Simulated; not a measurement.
`F[Si](F)([SiH3])[SiH3]` + H₂ → `F[SiH](F)[SiH3]` + SiH₄ at 700 K and 1 bar (hydrogenolysis of the Si–Si bond).

Computed with an electronic-structure code on PBE0-D4/def2-TZVP structures; ΔE is electronic, products minus reactants. CCSD(T)/CBS adds triple-zeta CCSD(T) − MP2 to the extrapolated MP2 energy (def2 sets, frozen cores). This one scheme is used for every species.

```json
{"species": "`F[Si](F)([SiH3])[SiH3]`", "CCSD(T)/CBS energy (Eh)": "-1070.54606", "H − E (kJ/mol)": "243.0", "S (J/(mol·K))": "536.0"}
{"species": "H₂", "CCSD(T)/CBS energy (Eh)": "-1.17544", "H − E (kJ/mol)": "46.8", "S (J/(mol·K))": "155.3"}
{"species": "`F[SiH](F)[SiH3]`", "CCSD(T)/CBS energy (Eh)": "-780.26920", "H − E (kJ/mol)": "171.7", "S (J/(mol·K))": "433.7"}
{"species": "SiH₄", "CCSD(T)/CBS energy (Eh)": "-291.46306", "H − E (kJ/mol)": "115.5", "S (J/(mol·K))": "252.9"}
```

H − E and S are ideal-gas, rigid-rotor, harmonic terms from PBE0-D4/def2-TZVP. For small species the MP2-based limit differs from directly extrapolated CCSD(T) by up to some mEh (0.8 for H₂); such offsets cancel only in part. 1 Eh = 2625.50 kJ/mol, R = 8.31446 J/(mol·K).

Q: By hand: ΔE, ΔH, ΔS and ΔG.

A: ΔE = (-780.26920) + (-291.46306) − (-1070.54606) − (-1.17544) = -0.01076 Eh = -28.3 kJ/mol. Δ(H − E) = 171.7 + 115.5 − 243.0 − 46.8 = -2.6, so ΔH = -30.9 kJ/mol. ΔS = 433.7 + 252.9 − 536.0 − 155.3 = -4.7 J/(mol·K). ΔG = -30.9 − 700 × (-4.7)/1000 = -27.6 kJ/mol.

Q: By hand: the equilibrium constant, and the temperature at which ΔG would vanish if ΔH and ΔS stayed fixed.

A: log₁₀ K = −ΔG/(RT ln 10) = 2.1. ΔG = 0 at ΔH/ΔS = 6574 K, far beyond where these terms or the molecules hold.

The number of gas molecules stays the same, so ΔS is small and ΔH decides. A doubt of 5 kJ/mol in ΔE shifts log₁₀ K by 0.4 here. These are equilibria of isolated gas molecules and say nothing of rates. Largest T1 diagnostic: 0.013 (customary marks: 0.02 for closed shells, 0.045 for open ones).

Wall-clock times of runs on species here (2 to 11 atoms): PBE0-D4/def2-TZVP relaxation (4 runs), 0.15 to 22 s each; PBE0-D4/def2-TZVP vibrational analysis (4 runs), 0.15 s to 2.2 min each. They ran on 2 to 4 threads of AMD EPYC 7B13 (where recorded). Some hosts were shared, and the program was a development build.
